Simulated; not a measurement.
One change: `[SiH3]C[SeH]` becomes `[SiH3]C[Se][SiH3]`.

PBE0-D4/def2-TZVP geometries, multiplicity 1. Each molecule was computed in one conformer, which needn't be the lowest.

Scalar relativity is left out up to krypton.

```tsv
property	`[SiH3]C[SeH]`
size of the dipole moment (PBE/def2-TZVPP) / D	0.95
LUMO energy (ωB97M-V/def2-TZVPP) / eV	1.47
HOMO energy (ωB97M-V/def2-TZVPP) / eV	-8.80
HOMO–LUMO gap (PBE/def2-TZVPP) / eV	4.30
LUMO energy (PBE/def2-TZVPP) / eV	-1.15
size of the dipole moment (ωB97M-V/def2-TZVPP) / D	0.98
```

(1) What does the change do to each property? (An estimate is asked.)

## Answers

(1) The calculation gave: 
```csv
property,`[SiH3]C[Se][SiH3]`,shift
size of the dipole moment (PBE/def2-TZVPP) / D,1.02,0.07
LUMO energy (ωB97M-V/def2-TZVPP) / eV,1.31,-0.16
HOMO energy (ωB97M-V/def2-TZVPP) / eV,-8.76,0.04
HOMO–LUMO gap (PBE/def2-TZVPP) / eV,4.24,-0.06
LUMO energy (PBE/def2-TZVPP) / eV,-1.29,-0.14
size of the dipole moment (ωB97M-V/def2-TZVPP) / D,1.08,0.10
```

Dipoles are sizes alone; their direction can turn.

Spin–orbit coupling is left out; it splits and shifts lone-pair levels of the heavy atoms by tenths of an eV.

Positive LUMOs are unbound, so they and the gaps depend on the basis.

Wall-clock times of runs on species here (9 to 12 atoms): PBE0-D4/def2-TZVPP single point (2 runs), 3.9 to 4.4 s each on 2 to 4 threads; PBE0-D4/def2-TZVP vibrational analysis, 2.4 min on 2 threads. They ran on AMD EPYC 7B13 or Arm Neoverse V1. The hosts were shared with other jobs. The program was a development build.
